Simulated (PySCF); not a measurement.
CH7FO2Si2, SMILES C([SiH3])[Si](F)(O)O. Atoms are numbered in the order given.

```xyz
13

O      1.6023     1.3316     1.0458
Si     0.6528     0.4761    -0.0071
O      1.2883    -1.0371    -0.1405
F      0.7336     1.2506    -1.4397
C     -1.1280     0.3019     0.4647
Si    -1.9020    -1.3811     0.0643
H      1.6022     2.2928     0.9706
H      2.2453    -1.1204    -0.2249
H     -1.2294     0.4768     1.5492
H     -1.7087     1.0888    -0.0456
H     -1.3144    -2.4451     0.9228
H     -3.3720    -1.3215     0.3242
H     -1.6936    -1.7238    -1.3707
```

The structure is a stationary point at B3LYP-D3(BJ)/def2-SVP. This is a generated structure with no PubChem entry under its InChIKey; it may be hypothetical. Other conformers were not sampled.

Method: PBE/def2-TZVP run with PySCF.

ESP charges are fitted to the potential on shells at 1.4 to 2.0 van der Waals radii. Atomic charges (e):

```tsv
atom	Löwdin	meta-Löwdin	Mulliken	ESP fit
O1	-0.09	-0.73	-0.48	-0.67
Si2	-0.20	1.46	0.68	0.86
O3	-0.06	-0.73	-0.47	-0.66
F4	0.01	-0.50	-0.29	-0.33
C5	-0.49	-0.73	-0.42	-0.32
Si6	0.23	0.45	0.13	0.27
H7	0.18	0.36	0.32	0.41
H8	0.18	0.36	0.32	0.44
H9	0.16	0.15	0.14	0.11
H10	0.16	0.15	0.14	0.10
H11	-0.03	-0.08	-0.02	-0.06
H12	-0.03	-0.09	-0.03	-0.09
H13	-0.03	-0.08	-0.02	-0.06
```

Computed Mayer and Wiberg (Löwdin basis) orders of the bonds:
```csv
bond,Mayer,Wiberg
O1–Si2,1.25,1.67
Si2–O3,1.26,1.68
Si2–F4,1.14,1.67
Si2–C5,0.99,1.14
C5–Si6,0.98,1.20
O1–H7,0.88,1.02
O3–H8,0.88,1.01
C5–H9,0.91,0.83
C5–H10,0.91,0.83
Si6–H11,0.95,0.95
Si6–H12,0.94,0.95
Si6–H13,0.95,0.95
```
